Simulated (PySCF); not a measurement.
A species of formula C5H8N2Si has this rotational fingerprint, computed with PBE0/def2-SVPD in PySCF (dipole) on a GFN2-xTB geometry, gas phase:

- Rotational constants: A = 4884, B = 1030, C = 859.1 MHz
- Dipole components: |μa| = 1.52 D, |μb| = 2.85 D, |μc| = 0.00 D
- Inertial defect: -5.83 u·Å²
- κ: -0.92

Question: Which structure is it? (One computed conformer of each.)
A. `Cc1cnncc1[SiH3]`
B. `[CH:1]#[C:2][CH2:3][NH:4][CH2:5][SiH2:6][C:7]#[N:8]` with C2–C3–N4–C5 -78°, C3–N4–C5–Si6 65°, N4–C5–Si6–C7 44°
C. `[CH3:1][C:2]#[C:3][Si@@H:4]([NH2:5])[CH2:6][C:7]#[N:8]` with C3–Si4–N5–H 160° and -59°, C3–Si4–C6–C7 -169°
D. `[CH2:1]=[N:2][SiH2:3][n:4]1[cH:5][cH:6][cH:7][cH:8]1` with C1–N2–Si3–N4 128°, N2–Si3–N4–C5 47°
E. `[SiH3:1][NH:2][c:3]1[cH:4][cH:5][cH:6][n:7][cH:8]1` with Si1–N2–C3–C4 -179°

Answer: E. It is [SiH3]Nc1cccnc1, a near-prolate asymmetric top, point group Cs. The candidates at the same level (rigid rotor, commonest isotopes):

```
            SMILES  A (MHz)  B (MHz)  C (MHz)  μa (D)  μb (D)  μc (D)  Δ (u·Å²)  point group                        rotor
CC#C[Si@@H](N)CC#N     4541    707.8    643.9    5.16    0.11    0.12    -40.44           C1  near-prolate asymmetric top
  C=N[SiH2]n1cccc1     4482     1040    936.4    2.61    0.68    0.75    -58.97           C1  near-prolate asymmetric top
   [SiH3]Nc1cccnc1     4884     1030    859.1    1.52    2.85    0.00     -5.83           Cs  near-prolate asymmetric top
   C#CCNC[SiH2]C#N     1987     1505     1098    1.77    2.20    1.92   -129.85           C1               asymmetric top
   Cc1cnncc1[SiH3]     2881     1479    994.5    3.85    2.35    0.00     -8.93           Cs               asymmetric top
```

`CC#C[Si@@H](N)CC#N` has B 31 % too low; `Cc1cnncc1[SiH3]` has B 44 % too high; `C#CCNC[SiH2]C#N` has A 59 % too low; `C=N[SiH2]n1cccc1` has C 9 % too high. In the right answer the mirror of this Cs structure is the ab plane, so μc vanishes by symmetry. No structure here is proved a minimum.

Cost: 5 timed runs behind this (TDDFT PBE0/def2-SVPD; inputs of 16 atoms) took 40 s to 2 min of wall time each (median 54 s), on one thread of Arm Neoverse N1 or Arm Neoverse V2 (where recorded). Some hosts were shared with other jobs, which can slow a run.
